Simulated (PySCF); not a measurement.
Assignment exercise: C₃H₇B

Molfile (atoms numbered from 1):
```
C3H7B
     RDKit          3D

 11 11  0  0  0  0  0  0  0  0999 V2000
    1.5920    0.1850    0.2041 B   0  0  0  0  0  0  0  0  0  0  0  0
    0.2050    0.4564   -0.3785 C   0  0  0  0  0  0  0  0  0  0  0  0
   -0.9980    0.2381    0.5483 C   0  0  0  0  0  0  0  0  0  0  0  0
   -0.7551   -0.7254   -0.5372 C   0  0  0  0  0  0  0  0  0  0  0  0
    1.7228   -0.7124    1.0108 H   0  0  0  0  0  0  0  0  0  0  0  0
    2.5641    0.8364   -0.1057 H   0  0  0  0  0  0  0  0  0  0  0  0
    0.0706    1.2555   -1.1140 H   0  0  0  0  0  0  0  0  0  0  0  0
   -1.8159    0.9554    0.4428 H   0  0  0  0  0  0  0  0  0  0  0  0
   -0.7940   -0.0662    1.5779 H   0  0  0  0  0  0  0  0  0  0  0  0
   -1.4030   -0.6984   -1.4170 H   0  0  0  0  0  0  0  0  0  0  0  0
   -0.3777   -1.7192   -0.2834 H   0  0  0  0  0  0  0  0  0  0  0  0
  1  2  1  0
  2  3  1  0
  3  4  1  0
  4  2  1  0
  1  5  1  0
  1  6  1  0
  2  7  1  0
  3  8  1  0
  3  9  1  0
  4 10  1  0
  4 11  1  0
M  END
```

PySCF 2.14.0 with density-fitted response routines calculation with PBE0/pcSseg-1 with gauge-including orbitals, coordinates at the PBE0-D3(BJ)/def2-SVP level and J: B3LYP/pcJ-1 (spin–dipole term only in couplings to heteroatoms); gas phase, a single conformation, fast rotation and ring inversion assumed for equivalent nuclei, non-relativistic Hamiltonian.

Referencing at the same level of theory: 13C (184.41 ppm), 1H (31.27 ppm) against TMS.

Problem. Assign these signals to the numbered atoms. 13C{1H} NMR (computed): δ 17.1, 13.4.

Solution. 
17.1 → C2, three-membered-ring carbon: carbons of three-membered rings are unusually shielded
13.4 → C3/C4, three-membered-ring carbon

Problem. Assign these signals to the numbered atoms. 1H NMR (400 MHz, computed): δ 6.95 (br, 2H), 1.23 (m, 2H), 1.11 (m, 1H), 1.04 (m, 2H).

Solution. 
```tsv
δ (ppm)	atoms	environment	reason
6.95	H5/H6	hydrogen on a boron bonded to C	–
1.23	H8/H10	hydrogen on a three-membered-ring carbon	cyclopropane-type protons are shielded by the ring
1.11	H7	hydrogen on a three-membered-ring carbon	–
1.04	H9/H11	hydrogen on a three-membered-ring carbon	–
```

H8/H10 and H7; H7 and H9/H11 lie closer than the usual error of such a calculation, so a measured spectrum could show them in the other order.

Hydrogens on boron are broadened and split by 11B (spin 3/2, 80 %) and 10B (spin 3). A carbon bonded to boron is broadened by the quadrupolar boron nucleus and is often missing from a measured spectrum. Multiplet labels drop couplings under 1 Hz and merge nearly equal ones. Couplings among chemically equivalent protons are left out too, so labels in AA′BB′ or AA′XX′ sets are apparent multiplicities. Unscaled 3J(H,H) at this level run about 10 % above measured values. Shifts are as computed. Against solution values, carbons near 30 ppm lie about +2 ppm off and those near 130 ppm about +5 ppm. Of 1211 compounds with measured shifts, 218 miss one by over three times the rms of a fit or turn the order of signals round; such compounds aren't used in these exercises. Only one conformer was computed, so three-bond couplings in flexible chains and rings are approximate.

Wall-clock times with 11 atoms in the input: PBE0/pcSseg-1 NMR shielding, 5.3 s; B3LYP/pcJ-1 indirect spin-spin coupling, 9.1 s. They ran on one thread (processor not recorded). Each time covers all that its run computed.
